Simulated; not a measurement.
A set of 12 reactions (ligand exchange), with CCSD(T)/CBS values in kJ/mol:

```json
{"reaction": "`CCBS[SiH3]` + `C[O][Mg][OH]` → `C[O][Mg][O][SiH3]` + `CCBS`", "ΔE": "-74.2"}
{"reaction": "`C[SiH](F)[GeH3]` + `N[SiH](Cl)Cl` → `C[SiH](F)N[SiH](Cl)Cl` + GeH₄", "ΔE": "-72.7"}
{"reaction": "`[CH3][In]([F])[I]` + `O[Si](O)(O)O` → `[CH3][In]([F])[O][Si](O)(O)O` + HI", "ΔE": "66.7"}
{"reaction": "`[SiH3][CH2][AlH][S][SiH3]` + `O[Si](F)(Cl)O[SiH3]` → `F[Si](Cl)(O[SiH3])O[SiH3]` + `[CH3][AlH][S][SiH3]`", "ΔE": "-96.5"}
{"reaction": "`O[SiH2][GeH2][SH]` + `N[SiH3]` → `O[SiH2]N[SiH3]` + `[SH][GeH3]`", "ΔE": "-68.3"}
{"reaction": "`C=C(I)BC` + HCl → `CBCl` + `C=CI`", "ΔE": "-64.1"}
{"reaction": "`O[SiH2]C#[C][GeH2][OH]` + `N[SiH](O)F` → `O[SiH2]N[SiH](O)F` + `C#[C][GeH2][OH]`", "ΔE": "-28.6"}
{"reaction": "`[SiH3]N([SiH2]Cl)[SiH2]Cl` + `C=CN[SiH3]` → `C=CN([SiH3])[SiH2]Cl` + `[SiH3]N[SiH2]Cl`", "ΔE": "6.2"}
{"reaction": "`C=C[SiH](F)F` + HCl → `F[SiH](F)Cl` + `C=C`", "ΔE": "-93.8"}
{"reaction": "`OBCCO` + `[SiH3]N[SiH3]` → `OBN([SiH3])[SiH3]` + `CCO`", "ΔE": "-111.7"}
{"reaction": "`O[B](O)[SbH2]` + `O[Si](Cl)(Cl)Cl` → `OB(O)O[Si](Cl)(Cl)Cl` + `[SbH3]`", "ΔE": "-133.1"}
{"reaction": "`BC(=O)OC` + `OCCO` → `BOCCO` + `COC=O`", "ΔE": "-139.1"}
```

Isolated molecules relaxed with PBE0-D4/def2-TZVP; ΔE leaves out vibrations. CCSD(T)/CBS is the MP2 limit (def2-TZVPP, def2-QZVPP) plus CCSD(T) − MP2 in def2-TZVPP, frozen cores. This one scheme is used for every species. Functionals use def2-TZVPP. B3LYP here is the variant with VWN-RPA as its local correlation; programs differ in this. def2 core potentials past Kr. For Ge, I, In, Mg, Sb outer-core shells are correlated without core-valence functions, which leaves a few kJ/mol of doubt a bond. Scalar relativity is left out up to krypton. Each species was taken in one conformer, which may not be the lowest. Close contacts that the SMILES don't draw, and that count in the energies: O···In 2.38 Å in `[CH3][In]([F])[O][Si](O)(O)O`.

(1) Give the mean, mean absolute and largest difference (level minus CCSD(T)/CBS, kJ/mol) for: PBE-D4, PBE0-D4, B3LYP-D4, ωB97X-V, PBE, r2SCAN, B3LYP, HF/def2-TZVPP, SCS-MP2/def2-TZVPP, HF/def2-QZVPP, MP2/def2-QZVPP, HF/CBS(def2), MP2/CBS(def2), CCSD/CBS(def2). (An estimate is asked.)

The largest T1 diagnostic in the set is 0.018, for `BC(=O)OC` (customary mark 0.02).

CCSD(T)/CBS is a level of theory with its own doubt, and the functionals carry their triple-zeta basis error, so these figures describe this set and don't rank the functionals.

Results:

(1) The calculation gave: 
| level | mean | mean absolute | largest |
| --- | --- | --- | --- |
| PBE-D4 | 8.5 | 8.8 | 16.1 |
| PBE0-D4 | 5.5 | 6.1 | 14.3 |
| B3LYP-D4 | 0.2 | 3.2 | 11.5 |
| ωB97X-V | -0.3 | 1.8 | -6.6 |
| PBE | 9.1 | 10.4 | 21.2 |
| r2SCAN | 1.4 | 4.1 | -6.6 |
| B3LYP | 1.1 | 6.4 | 20.4 |
| HF/def2-TZVPP | -7.5 | 14.1 | 36.1 |
| SCS-MP2/def2-TZVPP | -3.3 | 3.9 | -7.2 |
| HF/def2-QZVPP | -8.3 | 14.9 | 35.6 |
| MP2/def2-QZVPP | -0.7 | 2.8 | -5.7 |
| HF/CBS(def2) | -8.5 | 15.0 | 35.6 |
| MP2/CBS(def2) | 0.3 | 3.0 | 6.9 |
| CCSD/CBS(def2) | -0.9 | 2.0 | 5.0 |

Wall-clock times of runs on species here (2 to 14 atoms): PBE-D4/def2-TZVPP single point (47 runs), 0.25 to 15 s each on 2 to 4 threads, plus one NVIDIA H100 GPU for 9 of the runs; B3LYP-D4/def2-TZVPP single point (47 runs), 0.25 to 17 s each on 2 to 4 threads, plus one NVIDIA H100 GPU for 9 of the runs; wB97X-V/def2-TZVPP single point (47 runs), 0.6 to 32 s each on 2 to 4 threads, plus one NVIDIA H100 GPU for 9 of the runs; MP2/def2-QZVPP single point (34 runs), 2.7 to 48 s each on 2 to 4 threads, plus one NVIDIA H100 GPU for 9 of the runs; CCSD(T)/def2-TZVPP single point (47 runs), 0.25 s to 20 min each on 2 to 4 threads, plus one NVIDIA H100 GPU for 17 of the runs; PBE0-D4/def2-TZVP vibrational analysis (31 runs), 1.5 s to 5.4 min each on 2 to 4 threads, plus one NVIDIA H100 GPU for 2 of the runs. They ran on various AMD EPYC, Arm Neoverse and Intel Xeon processors (where recorded). Some hosts and some GPUs were shared with other jobs. The program was a development build.
